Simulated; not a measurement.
`[CH3][Sn]([CH3])([CH3])[Cl]` + H₂ → `[CH3][SnH]([CH3])[CH3]` + HCl at 700 K and 1 bar (hydrogenolysis of the Sn–Cl bond).

Computed with an electronic-structure code on PBE0-D4/def2-TZVP structures; ΔE is electronic, products minus reactants. CBS: MP2 limit from def2 TZ/QZ plus the TZ coupled-cluster correction, frozen cores. This one scheme is used for every species. def2 core potentials past Kr. For Sn outer-core shells are correlated without core-valence functions, which leaves a few kJ/mol of doubt a bond.

| species | CCSD(T)/CBS energy (Eh) | H − E (kJ/mol) | S (J/(mol·K)) |
| --- | --- | --- | --- |
| `[CH3][Sn]([CH3])([CH3])[Cl]` | -793.45280 | 389.5 | 566.9 |
| H₂ | -1.17544 | 46.8 | 155.3 |
| `[CH3][SnH]([CH3])[CH3]` | -334.20908 | 396.2 | 519.1 |
| HCl | -460.38127 | 38.4 | 211.8 |

H − E and S are ideal-gas, rigid-rotor, harmonic terms from PBE0-D4/def2-TZVP. For small species the MP2-based limit differs from directly extrapolated CCSD(T) by up to some mEh (0.8 for H₂); such offsets cancel only in part. 1 Eh = 2625.50 kJ/mol, R = 8.31446 J/(mol·K).

Q: By hand: ΔE, ΔH, ΔS and ΔG.

A: ΔE = (-334.20908) + (-460.38127) − (-793.45280) − (-1.17544) = 0.03789 Eh = 99.5 kJ/mol. Δ(H − E) = 396.2 + 38.4 − 389.5 − 46.8 = -1.7, so ΔH = 97.8 kJ/mol. ΔS = 519.1 + 211.8 − 566.9 − 155.3 = 8.7 J/(mol·K). ΔG = 97.8 − 700 × (8.7)/1000 = 91.7 kJ/mol.

Q: By hand: the equilibrium constant, and the temperature at which ΔG would vanish if ΔH and ΔS stayed fixed.

A: log₁₀ K = −ΔG/(RT ln 10) = -6.8. ΔG = 0 at ΔH/ΔS = 11241 K, far beyond where these terms or the molecules hold.

The number of gas molecules stays the same, so ΔS is small and ΔH decides. A doubt of 5 kJ/mol in ΔE shifts log₁₀ K by 0.4 here. These are equilibria of isolated gas molecules and say nothing of rates. Largest T1 diagnostic: 0.010 (customary marks: 0.02 for closed shells, 0.045 for open ones).

Wall times of runs on species here (2 to 14 atoms): PBE0-D4/def2-TZVP relaxation (4 runs), 0.15 to 26 s each on 2 to 4 threads, plus one NVIDIA H100 GPU for one of the runs; PBE0-D4/def2-TZVP vibrational analysis (4 runs), 0.15 s to 3.5 min each on 2 to 4 threads, plus one NVIDIA H100 GPU for one of the runs. The processor was AMD EPYC 7R13 (where recorded). Some hosts and some GPUs were shared, so the times are rough. The program was a development build.
